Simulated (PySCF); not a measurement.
A series of derivatives of C=CC1[SiH2]C1C

Parent skeleton `[CH2:1]=[CH:2][CH:3]1[SiH2:4][CH:5]1[CH3:6]`; one hydrogen on atom 3 is replaced by X. Hydrogens on one atom are averaged.

- geometry from GFN2-xTB
- NMR shieldings at PBE0/pcSseg-1/GIAO
- program: PySCF 2.14.0 with density-fitted response routines
- equivalent nuclei averaged, relativity neglected, isolated molecule, one computed conformer

Scale: ¹³C (σ = 186.93 ppm) and ²⁹Si (σ = 349.16 ppm) and ¹H (σ = 31.72 ppm) against TMS (reference shieldings calculated alike).

Parent (X = H): C1 110.3, C2 150.0, C3 24.2, Si4 -112.6, C5 18.0, C6 20.0, H(C1) 4.77, H(C2) 7.01, H(Si4) 2.74 ppm. Effects are Δδ = δ(X) − δ(H), positive for deshielding.

Four derivatives gave (Δδ, ppm):
```json
{"compound": "1", "C1": "+3.2", "C2": "-2.3", "C3": "+14.8", "Si4": "-7.2", "C5": "+10.8", "C6": "-2.7", "H(C1)": "+0.55", "H(C2)": "-0.95", "H(Si4)": "-0.10"}
{"compound": "2", "C1": "+21.3", "C2": "-4.1", "C3": "+20.2", "Si4": "-17.1", "C5": "+4.4", "C6": "-4.6", "H(C1)": "+0.84", "H(C2)": "-0.69", "H(Si4)": "+0.00"}
{"compound": "3", "C1": "+23.8", "C2": "-13.2", "C3": "+10.8", "Si4": "+22.0", "C5": "+8.7", "C6": "-4.3", "H(C1)": "+1.33", "H(C2)": "-0.88", "H(Si4)": "+0.30"}
{"compound": "4", "C1": "+9.3", "C2": "-9.2", "C3": "-0.4", "Si4": "+2.9", "C5": "+8.0", "C6": "-4.2", "H(C1)": "+1.04", "H(C2)": "-1.22", "H(Si4)": "+0.23"}
```

Their substituents are COOH, allyl, ethynyl, vinyl. Which is which?

## Answers

1: X = allyl (C=CC[C@@]1(C=C)[SiH2][C@@H]1C); 2: X = vinyl (C=CC1(C=C)[SiH2][C@H]1C); 3: X = COOH (C=C[C@@]1(C(=O)O)[SiH2][C@H]1C); 4: X = ethynyl (C#C[C@@]1(C=C)[SiH2][C@@H]1C).

Timing: 5 timed runs behind this (PBE0/pcSseg-1 NMR shielding; inputs of 16 to 23 atoms) took 36 to 78 s of wall time each (median 57 s), on one thread of Arm Neoverse N1 or Arm Neoverse V1. The hosts were shared, so the times are rough.
